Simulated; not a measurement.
C2H6BeSe⁺, that is BeMe(SeMe) with one electron fewer. Charge 1, multiplicity 2. Geometry r2SCAN-D4/def2-SVP; atoms count from 1.

Cartesian coordinates in Å:
```
Be -0.973 -0.189 0.137
C -1.910 1.135 0.381
H -1.988 1.774 -0.518
H -1.533 1.784 1.194
H -2.944 0.856 0.657
Se 0.337 -1.924 -0.193
C 2.028 -0.988 -0.386
H 1.965 -0.330 -1.269
H 2.809 -1.747 -0.514
H 2.208 -0.372 0.511
```

(1) Estimate the Mulliken populations from the PBE0/def2-TZVP orbitals of the program.

(2) Where does the spin sit?

(3) And the Mayer bond orders between heavy atoms (over 0.3)?

## Answers

(1) 
```json
{"atom": "Be1", "charge (e)": "0.23", "spin (α − β)": "-0.01"}
{"atom": "C2", "charge (e)": "-0.33", "spin (α − β)": "0.00"}
{"atom": "H3", "charge (e)": "0.17", "spin (α − β)": "0.00"}
{"atom": "H4", "charge (e)": "0.17", "spin (α − β)": "0.00"}
{"atom": "H5", "charge (e)": "0.17", "spin (α − β)": "0.00"}
{"atom": "Se6", "charge (e)": "0.37", "spin (α − β)": "0.99"}
{"atom": "C7", "charge (e)": "-0.41", "spin (α − β)": "-0.04"}
{"atom": "H8", "charge (e)": "0.21", "spin (α − β)": "0.03"}
{"atom": "H9", "charge (e)": "0.22", "spin (α − β)": "0.00"}
{"atom": "H10", "charge (e)": "0.21", "spin (α − β)": "0.03"}
```
Mulliken values depend strongly on the basis.

(2) Summed by element: Be -0.01, C -0.04, H 0.06, Se 0.99, of 1 unpaired in all. Largest on single atoms: Se6 0.99, C7 -0.04, H8 0.03.

(3) Be1–C2 1.19 (1.64 Å); Be1–Se6 0.86 (2.20 Å); Se6–C7 1.02 (1.94 Å).
